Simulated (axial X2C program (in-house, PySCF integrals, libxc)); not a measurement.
## Testing model relations on AtF⁺

A bond curve at the PBE0 level, two-component, was computed with an in-house relativistic program for diatomic molecules (basis At dyall-cv3z [12s14p10d5f1g], F dyall-av3z [7s6p3d2f] (cores contracted in-house)) for the state Ω = 3/2 (⟨Sz⟩ = 0.55, ⟨Lz⟩ = 0.95 at PBE0). Its fit gives Re = 1.9657 Å, ωe = 620.5 cm⁻¹, ωexe = 2.47 cm⁻¹ and αe = 1.399e-03 cm⁻¹; the masses are 209.9871 and 18.9984 u. Two-component means X2C with spin–orbit coupling and atomic mean-field Coulomb and Gaunt terms.

Q: Find the reduced mass, Be and the force constant.

A: From the PBE0 values: μ = 17.4221 u. Be = 16.8576/(μ Re²) = 0.2504 cm⁻¹. k = 5.8918×10⁻⁷ μ ωe² = 3.95 mdyn/Å.

Q: Estimate the centrifugal constant by the Kratzer relation.

A: D = 4Be³/ωe² = 1.63e-07 cm⁻¹.

Q: A Morse curve ties αe to the other constants (Pekeris). How well does that hold?

A: αe(Morse) = 6Be²/ωe × (√(ωexe/Be) − 1) = 1.298e-03 cm⁻¹; the PBE0 curve gives 1.399e-03 cm⁻¹, a ratio of 0.93.

Q: Where do the fundamental and the first overtone lie?

A: ν(1←0) = ωe − 2ωexe = 615.6 cm⁻¹; ν(2←0) = 2ωe − 6ωexe = 1226.2 cm⁻¹.

The state is one determinant whose occupation by symmetry is held fixed; it was picked as the lowest of a PBE0 search that is not exhaustive. Density functionals use the spin component along the axis (collinear). The functionals have no current-density term, which raises determinants with orbital currents, atoms included.

Cost: the run behind this (2 atoms in its input) took 14 s (wall time) on one thread of Arm Neoverse V2. The host was shared, so the time is rough.
